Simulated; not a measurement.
Relaxation of a periodic cell of 19 atoms, C (surface graphene monolayer, adsorbate C), to a largest force component of 0.08 eV/Å in at most 25 steps.

Method: DFT PBE, scalar-relativistic, plane waves, PAW. Settings: accuracy low, PAW set soft_1, cutoff 420 eV, k mesh 2x2x1, fermi-dirac smearing 0.05 eV, spin collinear.

```xyz
19
Lattice="7.3980 0.0000 0.0000 -3.6990 6.4069 0.0000 0.0000 0.0000 12.0000" Properties=species:S:1:pos:R:3
C 0.000 0.000 1.000
C 1.233 0.712 1.000
C -1.233 2.136 1.000
C 0.000 2.847 1.000
C -2.466 4.271 1.000
C -1.233 4.983 1.000
C 2.466 0.000 1.000
C 3.699 0.712 1.000
C 1.233 2.136 1.000
C 2.466 2.847 1.000
C 0.000 4.271 1.000
C 1.233 4.983 1.000
C 4.932 0.000 1.000
C 6.165 0.712 1.000
C 3.699 2.136 1.000
C 4.932 2.847 1.000
C 2.466 4.271 1.000
C 3.699 4.983 1.000
C 0.909 0.905 2.490
```

Task: Where does it end, and by what steps?

Result: The forces met the threshold. The threshold is loose, so the end isn't yet a minimum. Limits of this set-up: coarse k mesh, slab without dipole correction, low accuracy level. After 11 steps the energy has fallen by 0.579 eV; C19 moved furthest, 0.59 Å.

```tsv
step	energy less start (eV)	largest force component (eV/Å)	accepted
0	0.0000	1.570	yes
1	-0.1418	0.626	yes
2	-0.1883	0.470	yes
3	-0.1803	1.114	no
4	-0.2389	0.383	yes
5	-0.2534	0.245	yes
6	-0.2987	1.223	yes
7	-0.3993	1.027	yes
8	-0.4635	0.887	yes
9	-0.5536	0.326	yes
10	-0.5734	0.235	yes
11	-0.5794	0.079	yes
```

```xyz
19
Lattice="7.3980 0.0000 0.0000 -3.6990 6.4069 0.0000 0.0000 0.0000 12.0000" Properties=species:S:1:pos:R:3
C -0.044 -0.047 1.013
C 1.219 0.629 1.299
C -1.250 2.116 0.972
C -0.046 2.841 0.996
C -2.484 4.241 0.922
C -1.248 4.958 0.902
C 2.478 -0.047 0.995
C 3.683 0.678 0.971
C 1.213 2.164 1.305
C 2.476 2.840 1.017
C -0.019 4.242 0.904
C 1.216 4.960 0.925
C 4.916 -0.037 0.929
C 6.149 0.679 0.981
C 3.681 2.115 0.981
C 4.914 2.831 0.929
C 2.451 4.242 0.921
C 3.679 4.959 0.919
C 1.219 1.390 2.610
```

Whether the end is a true minimum wasn't checked by a vibrational analysis.

Time of the run: 3 min on 1 thread of AMD EPYC 9R45 96-Core Processor (Zen 5), with other jobs on the host, peak memory 0.95 GiB.
